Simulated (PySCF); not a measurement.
CH₇GeNOSi, SMILES [OH][Ge@@H]1[NH]C[SiH2]1. Heavy atoms are numbered as in [OH:1][Ge@@H:2]1[NH:3][CH2:4][SiH2:5]1. Hydrogens are named by the atom that carries them.

Coordinates come from a B3LYP-D3(BJ)/def2-SVP optimisation. The structure was generated by enumeration; whether it is a known compound was not checked. Other conformers were not sampled.

Level of theory: PBE0/def2-TZVP (PySCF).

ESP charges are fitted to the potential on shells at 1.4 to 2.0 van der Waals radii. Atomic charges (e), one atom of each kind:

```csv
atom,Löwdin,ESP fit,meta-Löwdin,IAO
O1 (OH),-0.27,-0.66,-0.75,-0.78
Ge2 (GeH),…,0.51,0.72,0.81
N3 (NH),…,-0.61,-0.56,-0.65
C4 (CH2),-0.45,-0.02,-0.32,-0.41
Si5 (SiH2),…,0.09,0.37,0.47
H on O1,…,0.40,0.34,0.36
H on Ge2,-0.06,-0.09,-0.08,-0.11
H on N3,0.15,0.31,0.22,0.25
H on C4,…,0.08,0.10,0.13
H on Si5,-0.03,-0.01,-0.07,-0.10
```

### Question
Complete the blanks. (An estimate is asked for; the answer gives what the named calculation found.)

### Answer

- Ge2 (GeH), Löwdin: 0.28
- N3 (NH), Löwdin: -0.18
- Si5 (SiH2), Löwdin: 0.20
- H on O1, Löwdin: 0.16
- H on C4, Löwdin: 0.12
